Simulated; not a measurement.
Program: an electronic-structure code. Geometries: PBE0-D4/def2-TZVP. ΔE: electronic, gas phase. CCSD(T)/CBS is the MP2 limit (def2-TZVPP, def2-QZVPP) plus CCSD(T) − MP2 in def2-TZVPP, frozen cores. This one scheme is used for every species. DFT in def2-TZVPP. One conformer a species, not always the lowest.

Reaction (ligand exchange at the Si–C bond): `N=C[SiH2]N` + `O=CO` → `N[SiH2]OC=O` + `C=N`

| level | ΔE (eV) |
| --- | --- |
| PBE | -0.96 |
| r2SCAN | -1.08 |
| PBE0 | -1.02 |
| CCSD/CBS(def2) | -1.15 |

(1) What does CCSD(T)/CBS give? (Best estimate.)

Largest T1 diagnostic among the species: 0.016.

Results:

(1) The program gave: -1.13 eV. The listed levels differ from it by 0.17, 0.05, 0.11, -0.02 eV.

From PBE to PBE0 (25 % exact exchange), in def2-TZVPP and without D4, ΔE moves by −0.06 eV. In def2-TZVPP, CCSD(T) changes the Hartree–Fock value by +0.13 eV (the triples alone add +0.02 eV) and MP2 changes it by +0.11 eV.

CCSD(T)/CBS has its own doubt, a few kJ/mol and more with outer-core shells, so smaller differences from it don't rank the levels.

Wall times of runs on species here: CCSD(T)/def2-QZVPP single point (2 runs), 21 s to 8 min each. They ran on 2 threads of AMD EPYC (where recorded). Some shared hosts; development build.
